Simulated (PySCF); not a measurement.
Precursor series Hf CH3-H. Gas-phase values, no solvent. One relaxed conformer stands for each flexible species; it need not be the lowest.

The HOMO from two functionals at the same geometries (r2SCAN-D4/def2-SVP), both in PySCF: PBE-D3(BJ)/def2-TZVP and TPSSh-D3(BJ)/def2-TZVP. 

```
species                                   TPSSh-D3(BJ)/def2-TZVP (eV)
----------------------------------------  ---------------------------
1 of 4 CH3 replaced by H ([Hf(CH3)3(H)])                        -6.88
2 of 4 CH3 replaced by H                                        -7.10
4 of 4 CH3 replaced by H ([Hf(H)4])                             -7.89
```

### Question
What does PBE-D3(BJ)/def2-TZVP give for each?

### Answer

- 1 of 4 CH3 replaced by H ([Hf(CH3)3(H)]): -6.26
- 2 of 4 CH3 replaced by H: -6.49
- 4 of 4 CH3 replaced by H ([Hf(H)4]): -7.12
Over these rows, drawn at random from the members with no instability flagged (it was tested for open shells, ions and some series alone), PBE minus TPSSh-D3(BJ): mean +0.66 eV, from +0.61 eV to +0.77 eV.
